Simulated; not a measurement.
PBE against B3LYP (VWN5) for HfBr4, multiplicity 1. Each level is taken at its own relaxed geometries (where no basis is named, def2-TZVP with def2 ECPs; DFT functionals carry a dispersion term only where D3 is named).

The structure compared is the lowest at B3LYP (VWN5) among those that both levels reach and that pass the checks made (modes over 15 cm⁻¹, clear bonding, no singlet with degenerate open orbitals and, where defined, T1 under 0.022 for singlets or 0.03 for open shells and <S²> within 0.1 of the pure value). Its geometry at B3LYP (VWN5):

```xyz
5

Hf     0.0000     0.0000     0.0000
Br    -0.7190    -1.2453     2.0338
Br    -0.7190    -1.2453    -2.0338
Br     2.4802     0.2284     0.0000
Br    -1.0424     2.2622     0.0000
```
Charge 0, spin multiplicity 1.

```csv
quantity,PBE,B3LYP (VWN5),PBE − B3LYP (VWN5)
D4h saddle (square planar; mode on Br atoms) above the Td minimum (kcal/mol),49.0,50.9,-2.0
mean Br–Hf bond (Å),2.483,2.491,-0.007
highest mode (cm⁻¹),266,266,0
harmonic zero-point energy (kcal/mol),1.92,1.94,-0.02
```

Energy differences are electronic, without zero-point terms. The ab initio and DFT runs are restricted. Only some starts were tried; other isomers or loose complexes may lie lower. Modes are matched by rank, not by symmetry. 

B3LYP (VWN5) is itself an approximate functional, so these are differences between two approximations. Differences are taken before rounding.
Like structures have the same bonds, angles within 12° and torsions within 30°; open shells and d-metal species must also agree within 0.045 Å and 12 % in the top mode, and such a diatomic may not be both longer by over 0.015 Å and stiffer by over 3 % at one level, to screen out the grossest mismatches of electronic state.
Spin–orbit coupling is left out, which matters for heavy atoms.
Bonds are judged by distance (1.2 times the sum of covalent radii, 1.32 for bridging hydrogen, 1.5 where pieces are held stiffly; atoms across a flat four-ring of two O, N, S or halogen bridges, and doubly bridged s-block atoms, are not joined).
